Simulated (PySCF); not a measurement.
Here is a job for PySCF.
```python
from pyscf import gto, scf, dft

mol = gto.Mole()
mol.atom = '''
    C    -0.016885    1.369474    0.009616
    C     1.193800    0.671316    0.003901
    C     1.234065   -0.712303    0.094094
    C     0.016885   -1.369474   -0.009616
    C    -1.193800   -0.671316   -0.003901
    C    -1.234065    0.712303   -0.094094
    H    -0.019544    2.441901    0.180806
    H     2.124303    1.207789   -0.156633
    H     2.168263   -1.251091    0.100122
    H     0.019544   -2.441901   -0.180806
    H    -2.124303   -1.207789    0.156633
    H    -2.168263    1.251091   -0.100122
'''
mol.basis = '6-31g*'
mol.charge = 1
mol.spin = 1
mol.verbose = 4
mol.build()

mf = dft.UKS(mol)
mf.xc = 'b3lyp'
mf = mf.density_fit(auxbasis='def2-universal-jkfit')
mf.kernel()
```

What does this run give for the Mulliken (on the basis functions themselves) charges in atom order, number of basis functions?


The Mulliken (on the basis functions themselves) charges in atom order is C1 -0.07, C2 -0.07, C3 -0.09, C4 -0.07, C5 -0.07, C6 -0.09, H7 0.25, H8 0.25, H9 0.23, H10 0.25, H11 0.25, H12 0.23 and the number of basis functions is 96.

These values belong to the state on which the SCF converged, which isn't shown to be the lowest.
